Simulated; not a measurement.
Results at the PBE0-D4/def2-TZVP geometry: size of the dipole moment (ωB97M-V/def2-TZVPP) 0.88 D; HOMO–LUMO gap (ωB97M-V/def2-TZVPP) 9.47 eV; HOMO energy (B3LYP/def2-TZVPP) -6.23 eV.

Each molecule was computed in one conformer, which needn't be the lowest.

Question: Which molecule gave them?
A. `BO[CH2][AlH2]`
B. `CBS[SiH2]C`
C. `N=[C]1[CH2][GeH]1[OH]`
D. `[GeH3][CH]1N=CO1`

Answer: C. The others give `[GeH3][CH]1N=CO1`: 0.92, 12.35, -7.79; `BO[CH2][AlH2]`: 1.56, 9.93, -7.53; `CBS[SiH2]C`: 1.23, 10.95, -7.56.

B3LYP here is the variant with VWN-RPA as its local correlation; programs differ in this.

Wall times of runs on species here: PBE0-D4/def2-TZVP vibrational analysis (2 runs), 2.4 to 4.5 min each. They ran on 2 to 4 threads of Intel Xeon Platinum 8259CL (where recorded). Some shared hosts; development build.
